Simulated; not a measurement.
Results of a calculation; reference values are marked as such.
Exchange energies: the exact (Fock) value of the Kohn-Sham orbitals and density-functional approximations, in hartree. Species: Mo [Kr] 4d5 5s1; Tb4+ [Xe] 4f7; Pu41+ [Kr] 4d10 4f7. Level of theory: non-relativistic Kohn-Sham, exchange-only B88, spin-polarised, spherical densities, point nucleus (a radial shooting solver on a logarithmic mesh with Libxc functionals). Every spin shell is full or empty, so the densities are truly spherical. Functionals are evaluated on that one density, not self-consistently.

\begin{tabular}{lrrr}
functional & Mo & Tb4+ & Pu41+ \\ \hline
exact & -119.752 & -241.360 & -384.293 \\
LDA & -113.57 & -231.20 & -368.29 \\
PBEsol & -116.92 & -236.70 & -376.57 \\
RPBE & -119.56 & -241.00 & -383.02 \\
PW91 & -119.81 & -241.61 & -383.81 \\
PW86 & -119.70 & -240.83 & -382.29 \\
OPTX & -121.04 & -245.39 & -391.22 \\
WC & -118.70 & -239.80 & -381.10 \\
TPSS & -119.56 & -240.66 & -382.22 \\
SCAN & -120.06 & -241.75 & -384.01 \\
r2SCAN & -119.72 & -241.15 & -383.19 \\
MS2 & -119.19 & -239.99 & -381.25 \\
MVS & -119.84 & -241.64 & -384.12 \\
\end{tabular}

Run times: 3 timed runs behind this took 0.29 to 0.36 s of wall time each, on one thread (processor not recorded).
